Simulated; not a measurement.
Born–Oppenheimer molecular dynamics of Cl2H5NSi (9 atoms, charge 0, multiplicity 1). It starts at the highest image of a converged band. Of that band: Neighbouring images differ by up to 1.5 eV, so the band resolves the path poorly. A vibrational analysis at the climbing image gives one clearly imaginary mode, 1490i cm⁻¹: a first-order saddle point.

Method: RKS B3LYP-D4/def2-SVP.

* ensemble: NVE (velocity Verlet)
* time step: 0.5 fs
* steps asked: 200
* starting velocities drawn for: 100 K
* seed: 10313

Frames 0.5 fs apart, positions in Å, forces in eV/Å.

Velocities at 20.0 fs (Å/ps):

```
Si -3.96 8.02 -0.60
H 53.86 -74.06 16.71
Cl 1.50 -0.78 0.59
Cl 2.34 0.71 -1.49
H -8.15 1.84 3.82
H 51.07 -55.05 28.32
N -6.20 -4.99 0.91
H -23.00 -14.71 0.44
H -12.47 -9.73 -13.76
```

```xyz
9
Properties=species:S:1:pos:R:3:forces:R:3 time_fs=20.0 energy_less_start_eV=-0.950 T=1149
Si -0.554 -0.508 -0.118 -1.10 2.61 0.26
H 1.520 -1.302 0.485 0.34 0.32 0.29
Cl -0.144 -1.705 -1.762 0.55 -0.10 0.46
Cl -1.093 -1.249 1.799 0.76 0.01 -0.73
H -1.915 -0.078 -0.518 -0.12 -0.05 -0.06
H 1.520 -0.519 0.597 0.38 -0.88 -0.11
N 0.425 1.056 0.022 -0.41 -1.21 -0.75
H 0.067 1.726 0.694 -0.28 -0.08 0.32
H 0.587 1.588 -0.851 -0.12 -0.62 0.34
9
Properties=species:S:1:pos:R:3:forces:R:3 time_fs=20.5 energy_less_start_eV=-1.004 T=1210
Si -0.556 -0.503 -0.118 -1.12 2.51 0.23
H 1.547 -1.339 0.494 0.31 0.63 0.31
Cl -0.143 -1.705 -1.762 0.54 -0.06 0.50
Cl -1.091 -1.248 1.798 0.77 0.01 -0.73
H -1.919 -0.077 -0.516 -0.11 -0.06 -0.07
H 1.546 -0.548 0.611 0.36 -1.11 -0.15
N 0.422 1.053 0.022 -0.36 -1.20 -0.87
H 0.055 1.718 0.695 -0.25 -0.05 0.29
H 0.581 1.582 -0.858 -0.13 -0.66 0.50
9
Properties=species:S:1:pos:R:3:forces:R:3 time_fs=21.0 energy_less_start_eV=-1.060 T=1272
Si -0.559 -0.499 -0.118 -1.15 2.41 0.19
H 1.575 -1.374 0.503 0.28 0.81 0.32
Cl -0.142 -1.706 -1.761 0.53 -0.03 0.54
Cl -1.090 -1.248 1.798 0.77 0.01 -0.73
H -1.924 -0.076 -0.515 -0.10 -0.06 -0.08
H 1.573 -0.579 0.624 0.33 -1.23 -0.17
N 0.418 1.051 0.022 -0.35 -1.20 -0.90
H 0.042 1.711 0.696 -0.20 -0.05 0.24
H 0.574 1.575 -0.863 -0.14 -0.67 0.60
9
Properties=species:S:1:pos:R:3:forces:R:3 time_fs=21.5 energy_less_start_eV=-1.120 T=1338
Si -0.561 -0.495 -0.119 -1.18 2.29 0.16
H 1.604 -1.407 0.514 0.26 0.87 0.31
Cl -0.142 -1.706 -1.761 0.52 0.01 0.58
Cl -1.089 -1.248 1.797 0.78 0.02 -0.73
H -1.929 -0.076 -0.513 -0.08 -0.06 -0.08
H 1.601 -0.613 0.638 0.32 -1.24 -0.18
N 0.415 1.048 0.022 -0.35 -1.20 -0.85
H 0.029 1.703 0.698 -0.13 -0.07 0.16
H 0.567 1.566 -0.867 -0.13 -0.62 0.63
9
Properties=species:S:1:pos:R:3:forces:R:3 time_fs=22.0 energy_less_start_eV=-1.183 T=1408
Si -0.563 -0.490 -0.119 -1.21 2.17 0.12
H 1.633 -1.438 0.525 0.23 0.81 0.28
Cl -0.141 -1.706 -1.760 0.51 0.04 0.62
Cl -1.087 -1.247 1.796 0.79 0.02 -0.73
H -1.933 -0.075 -0.512 -0.07 -0.06 -0.08
H 1.629 -0.650 0.650 0.30 -1.12 -0.16
N 0.412 1.044 0.022 -0.38 -1.21 -0.71
H 0.016 1.695 0.700 -0.06 -0.10 0.06
H 0.560 1.556 -0.869 -0.11 -0.54 0.60
9
Properties=species:S:1:pos:R:3:forces:R:3 time_fs=22.5 energy_less_start_eV=-1.247 T=1478
Si -0.566 -0.485 -0.119 -1.25 2.02 0.08
H 1.663 -1.467 0.536 0.21 0.60 0.23
Cl -0.140 -1.707 -1.760 0.50 0.08 0.66
Cl -1.086 -1.247 1.795 0.79 0.02 -0.73
H -1.939 -0.075 -0.511 -0.05 -0.06 -0.09
H 1.658 -0.690 0.663 0.28 -0.87 -0.12
N 0.408 1.041 0.022 -0.43 -1.24 -0.50
H 0.003 1.687 0.703 0.02 -0.13 -0.04
H 0.552 1.544 -0.870 -0.07 -0.42 0.50
9
Properties=species:S:1:pos:R:3:forces:R:3 time_fs=23.0 energy_less_start_eV=-1.307 T=1544
Si -0.568 -0.480 -0.119 -1.30 1.86 0.04
H 1.694 -1.495 0.548 0.19 0.24 0.16
Cl -0.139 -1.707 -1.760 0.49 0.12 0.70
Cl -1.085 -1.246 1.794 0.80 0.03 -0.73
H -1.944 -0.075 -0.510 -0.04 -0.06 -0.09
H 1.688 -0.732 0.675 0.26 -0.48 -0.05
N 0.405 1.037 0.022 -0.48 -1.28 -0.24
H -0.011 1.679 0.705 0.11 -0.17 -0.14
H 0.544 1.532 -0.870 -0.03 -0.27 0.35
9
Properties=species:S:1:pos:R:3:forces:R:3 time_fs=23.5 energy_less_start_eV=-1.356 T=1597
Si -0.571 -0.475 -0.120 -1.34 1.68 0.00
H 1.724 -1.522 0.561 0.17 -0.24 0.06
Cl -0.138 -1.708 -1.759 0.48 0.15 0.74
Cl -1.083 -1.246 1.793 0.80 0.04 -0.73
H -1.949 -0.075 -0.509 -0.02 -0.06 -0.09
H 1.719 -0.775 0.687 0.24 0.03 0.04
N 0.402 1.033 0.022 -0.53 -1.34 0.06
H -0.024 1.670 0.707 0.19 -0.18 -0.23
H 0.536 1.518 -0.869 0.01 -0.09 0.15
9
Properties=species:S:1:pos:R:3:forces:R:3 time_fs=24.0 energy_less_start_eV=-1.391 T=1636
Si -0.574 -0.469 -0.120 -1.39 1.49 -0.03
H 1.756 -1.550 0.574 0.15 -0.76 -0.05
Cl -0.137 -1.708 -1.758 0.46 0.19 0.78
Cl -1.081 -1.246 1.792 0.81 0.04 -0.73
H -1.954 -0.075 -0.509 -0.01 -0.05 -0.09
H 1.750 -0.818 0.699 0.22 0.59 0.14
N 0.398 1.029 0.021 -0.56 -1.41 0.35
H -0.036 1.661 0.709 0.25 -0.18 -0.30
H 0.529 1.505 -0.867 0.06 0.09 -0.07
9
Properties=species:S:1:pos:R:3:forces:R:3 time_fs=24.5 energy_less_start_eV=-1.415 T=1664
Si -0.576 -0.464 -0.120 -1.44 1.27 -0.07
H 1.787 -1.579 0.586 0.14 -1.21 -0.14
Cl -0.136 -1.708 -1.758 0.45 0.23 0.82
Cl -1.080 -1.245 1.790 0.81 0.05 -0.73
H -1.960 -0.075 -0.509 0.01 -0.05 -0.09
H 1.781 -0.860 0.712 0.20 1.07 0.22
N 0.394 1.025 0.021 -0.58 -1.47 0.62
H -0.048 1.651 0.709 0.30 -0.16 -0.34
H 0.521 1.492 -0.866 0.11 0.26 -0.28
9
Properties=species:S:1:pos:R:3:forces:R:3 time_fs=25.0 energy_less_start_eV=-1.438 T=1690
Si -0.579 -0.458 -0.120 -1.49 1.03 -0.11
H 1.819 -1.612 0.599 0.12 -1.46 -0.20
Cl -0.135 -1.709 -1.757 0.44 0.27 0.86
Cl -1.078 -1.245 1.789 0.81 0.06 -0.73
H -1.965 -0.076 -0.509 0.02 -0.04 -0.09
H 1.813 -0.899 0.725 0.18 1.34 0.27
N 0.390 1.020 0.021 -0.56 -1.51 0.82
H -0.059 1.641 0.709 0.34 -0.11 -0.35
H 0.514 1.479 -0.865 0.15 0.41 -0.46
9
Properties=species:S:1:pos:R:3:forces:R:3 time_fs=25.5 energy_less_start_eV=-1.466 T=1721
Si -0.583 -0.452 -0.121 -1.55 0.78 -0.15
H 1.851 -1.648 0.610 0.11 -1.42 -0.21
Cl -0.134 -1.709 -1.756 0.42 0.31 0.89
Cl -1.076 -1.245 1.788 0.80 0.07 -0.73
H -1.970 -0.076 -0.509 0.03 -0.03 -0.09
H 1.846 -0.935 0.738 0.16 1.33 0.27
N 0.386 1.016 0.021 -0.50 -1.51 0.92
H -0.070 1.631 0.708 0.35 -0.04 -0.34
H 0.507 1.468 -0.866 0.18 0.52 -0.57
```

Of the whole run (100 fs, mean temperature of the second half 1790 K): The conserved energy stayed within 0.11 meV per atom of its start (net change -0.055 meV per atom), so the integration is sound. The kinetic energy rose, since the run started high on the potential surface and went downhill. It ends in pieces (Cl2H3NSi + H2), so much of that is their flight and rotation, not heat. A run of 0.1 ps of so small a system gives no equilibrium averages. The orbitals stay closed-shell, which can raise the energy where a bond breaks towards radicals; this wasn't checked here.

Time of the run: 2.3 min on 2 threads of AMD EPYC 9R45 96-Core Processor (Zen 5), with other jobs on the host, peak memory 0.21 GiB.
